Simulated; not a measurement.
All-electron atom: Lr XCI in [Ne] 3s2 3p1.

Method: Dirac Kohn-Sham, relativistic LDA (MacDonald-Vosko exchange, VWN5 correlation), spin-unpolarised, spherical densities, finite nucleus; open shells fill j = l - 1/2 first; Fermi nuclear charge, rms radius 5.95 fm (estimated from 0.836 A^(1/3) + 0.57 fm); computed with a radial shooting solver on a logarithmic mesh with Libxc functionals.

Energy parts (Ry):
| part | energy |
|---|---|
| total | -50993.2640 |
| kinetic | 72434.5890 |
| electron-nucleus | -126430.5378 |
| Hartree | 3288.8001 |
| exchange-correlation | -286.1153 |

Orbitals (lengths in bohr, moments of r in powers of bohr; <r^-3> diverges for s and p1/2; r(90%) holds 90 % of the orbital's charge):
orbital,occ.,eigenvalue (Ry),<r>,<r^-3>,r(90%),<1/r>
1s1/2,2,-11879.46,0.01149,-,0.0216,151.6
2s1/2,2,-2860.361,0.04682,-,0.0747,39.90
2p1/2,2,-2805.089,0.03714,-,0.0638,39.93
2p3/2,4,-2299.810,0.04855,54710,0.0788,26.26
3s1/2,2,-1156.951,0.1160,-,0.171,15.43
3p1/2,1,-1137.196,0.1071,-,0.162,15.36
3p3/2,0,-996.5362,0.1242,17130,0.185,11.54

The highest occupied level is 3p1/2 at -15472.3 eV. The electron density at the nucleus is 1.528e+07 e/bohr^3.

The calculation behind this took 0.04 s (wall time) on one thread (processor not recorded).
